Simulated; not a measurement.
Reactions of C4H10O, SMILES `CC(C)CO`.

Computed with an electronic-structure code on PBE0-D4/def2-TZVP structures; ΔE is electronic, products minus reactants. CCSD(T)/CBS adds triple-zeta CCSD(T) − MP2 to the extrapolated MP2 energy (def2 sets, frozen cores). This one scheme is used for every species. Functionals use def2-TZVPP. For Ge outer-core shells are correlated without core-valence functions, which leaves a few kJ/mol of doubt a bond. Scalar relativity is left out up to krypton. Each species was taken in one conformer, which may not be the lowest. Close contacts that the SMILES don't draw, and that count in the energies: O···B 1.76 Å in `BC(C)CO`.

| reaction | CCSD(T)/CBS(def2) (kcal/mol) |
| --- | --- |
| `CC(C)CO` + `[OH][GeH]([OH])[Cl]` → `C[O][GeH]([OH])[Cl]` + `CCCO` | ? |
| `CC(C)CO` + `[NH2][Ge][OH]` → `C[O][Ge][NH2]` + `CCCO` | ? |
| `CC(C)CO` + `B[SiH2]CF` → `B[SiH](C)CF` + `CCCO` | -8.7 |
| `CC(C)CO` + `N[SiH3]` → `OCN[SiH3]` + `CCC` | 4.5 |
| `CC(C)CO` + `[OH][Ge][Cl]` → `CC(C)[O][Ge][Cl]` + CH₃OH | 11.9 |
| `CC(C)CO` + `COC(=O)O` → `COC(=O)OC` + `CCCO` | ? |
| `CC(C)CO` + NH₃ → `CC(C)CN` + H₂O | -2.8 |
| `CC(C)CO` + BH₃ → `BC(C)CO` + CH₄ | -11.7 |
| `CC(C)CO` + `O[SiH3]` → `CC(C)O[SiH3]` + CH₃OH | 10.9 |

Problem. Fill in the missing values. (An estimate is asked.)

Solution. The calculation gave: `CC(C)CO` + `[OH][GeH]([OH])[Cl]` → `C[O][GeH]([OH])[Cl]` + `CCCO`: +15.2 kcal/mol; `CC(C)CO` + `[NH2][Ge][OH]` → `C[O][Ge][NH2]` + `CCCO`: +13.7 kcal/mol; `CC(C)CO` + `COC(=O)O` → `COC(=O)OC` + `CCCO`: +12.1 kcal/mol.

Largest T1 diagnostic: 0.014, for `C[O][Ge][NH2]`.

Wall-clock times of runs on species here (3 to 16 atoms): PBE0-D4/def2-TZVPP single point (24 runs), 0.2 to 4.7 s each on 2 to 4 threads, plus one NVIDIA H100 GPU for one of the runs; PBE0-D4/def2-TZVP vibrational analysis (21 runs), 0.8 s to 4.1 min each on 2 to 4 threads. They ran on various AMD EPYC, Arm Neoverse and Intel Xeon processors (where recorded). Some hosts and some GPUs were shared, so the times are rough. The program was a development build.
